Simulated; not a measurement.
`[CH3][W](=[NH])(=[NH])[F]` + H₂O → `[CH3][W](=[NH])(=[NH])[OH]` + H–F  (formal hydrolysis of a W–F bond)

Isolated molecules relaxed with PBE0-D4/def2-TZVP; ΔE leaves out vibrations. CCSD(T)/CBS adds triple-zeta CCSD(T) − MP2 to the extrapolated MP2 energy (def2 sets, frozen cores). This one scheme is used for every species. def2 core potentials past Kr. For W outer-core shells are correlated without core-valence functions, which leaves a few kJ/mol of doubt a bond. Each species was taken in one conformer, which may not be the lowest.

```tsv
species	CCSD(T)/CBS(def2) energy (Eh)
`[CH3][W](=[NH])(=[NH])[F]`	-317.31359
H₂O	-76.37941
`[CH3][W](=[NH])(=[NH])[OH]`	-293.28688
H–F	-100.39570
```

Task: Work out ΔE.

Result: ΔE = (-293.28688) + (-100.39570) − (-317.31359) − (-76.37941) = 0.01042 Eh = +0.28 eV.

Task: What do rigid-rotor, harmonic-oscillator terms from PBE0-D4/def2-TZVP frequencies (298.15 K, 1 bar) make of the CCSD(T)/CBS value? (An estimate is asked.)

Result: the program gave: ΔZPE = -0.03 eV, ΔH = +0.26 eV, ΔS = -8 J/(mol·K), ΔG = +0.28 eV.

Largest T1 diagnostic among the species: 0.020, so the coupled-cluster value is less sure than usual.

Leaving LDA and LC-ωPBE aside and taking each functional with its dispersion term where it has one, the values, not all of them listed here, spread over 0.10 eV, from PBE-QIDH to B97M-V. LDA lies −0.07 eV from PBE without D4. At CCSD(T), def2-SVP lies +0.05 eV from the extrapolated value and def2-TZVPP −0.01 eV. In def2-TZVPP, CCSD(T) changes the Hartree–Fock value by −0.10 eV (the triples alone add −0.02 eV) and MP2 changes it by −0.12 eV.

Wall-clock times of runs on species here (2 to 11 atoms): PBE0-D4/def2-TZVPP single point (4 runs), 0.15 to 3.5 s each; B97M-V/def2-TZVPP single point (4 runs), 0.45 to 12 s each; PBE0-D4/def2-TZVP relaxation (4 runs), 0.76 to 68 s each; CCSD(T)/def2-TZVPP single point (4 runs), 0.25 s to 6 min each. They ran on 2 to 4 threads of Arm Neoverse V1 or Intel Xeon Platinum 8488C (where recorded). Some hosts were shared, and the program was a development build.
